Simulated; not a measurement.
**A substitution series on C: H to CH3**

Gas-phase molecules. On one C centre that keeps SiH3, n of the H ligands are replaced by CH3. The HOMO–LUMO gap y in eV at wB97X-V/def2-TZVPP. Shapes: PBE0-D4/def2-TZVP. Programs: an electronic-structure code.

```
 molecule  n  y (eV)
SiH3(CH3)  0   14.21
   C2H8Si  1       ?
  C3H10Si  2   13.08
  C4H12Si  3   12.77
```

Problem. Fit y = c + s·n to the known rows and predict C2H8Si.

Solution. 
1. Means of the 3 rows: n = 1.66667, y = 13.353.
2. Σ(Δn)² = 4.6667, Σ(Δn·Δy) = -2.2967, so the slope is -2.2967/4.6667 = -0.49215.
3. Intercept: 13.353 − (-0.49215) × 1.66667 = 14.173. The largest residual of the fit is 0.11.
4. C2H8Si: 14.173 + (-0.49215) × 1 = 13.68 eV.

The run gave 13.50 eV, so the prediction is off by +0.18 eV, more than the largest residual. The step per swap changes from -0.71 to -0.31 eV along the series, so a line misses the bend. Other levels give for C2H8Si: SPW92/def2-TZVPP 7.02; B3LYP-D4/def2-TZVPP 8.76; BHLYP-D4/def2-TZVPP 11.13 eV. Orbital gaps aren't excitation energies, and the LUMO depends on the basis.

Timing: 16 timed runs behind this (inputs of 8 to 17 atoms) took 0.4 to 7 s of wall time each (median 2.8 s), on 2 to 4 threads of various AMD EPYC, Arm Neoverse and Intel Xeon processors (where recorded). Some hosts were shared, so the times are rough. The program was a development build.
